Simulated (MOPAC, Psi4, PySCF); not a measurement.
Interaction energy of F4Si ··· C6F6 (SMILES F[Si](F)(F)F and Fc1c(F)c(F)c(F)c(F)c1F). Monomers: optimised at B3LYP-D3(BJ) (def2-TZVP), held rigid. Orientation: lowest of the rigid-body minima from ten starts at GFN2-xTB. R is the distance of the centres of mass, along which the second monomer moves.

Levels: RKS-B3LYP/6-31G* = PySCF with restricted B3LYP/6-31G*, spherical d, no counterpoise correction; PM3, restricted, heats of formation (MOPAC); SAPT0/jun-cc-pVDZ, frozen core (Psi4).

Interaction energies in kJ/mol:

```tsv
R / Å	RKS-B3LYP/6-31G*	PM3
3.44	26.26	53.33
3.56	13.42	40.21
3.81	0.34	24.15
4.00	-2.85	17.12
4.18	-3.43	12.14
4.43	-2.74	7.14
4.72	-1.60	3.70
4.97	-0.91	2.10
5.48	-0.30	0.69
6.17	-0.13	0.20
7.23	-0.08	0.07
8.47	-0.05	0.05
```

Question: Estimate the SAPT0/jun-cc-pVDZ values at these points.

Answer: 3.44: 37.15; 3.56: 22.57; 3.81: 6.21; 4.00: 0.84; 4.18: -1.47; 4.43: -2.55; 4.72: -2.55; 4.97: -2.22; 5.48: -1.49; 6.17: -0.82; 7.23: -0.36; 8.47: -0.16 (kJ/mol).
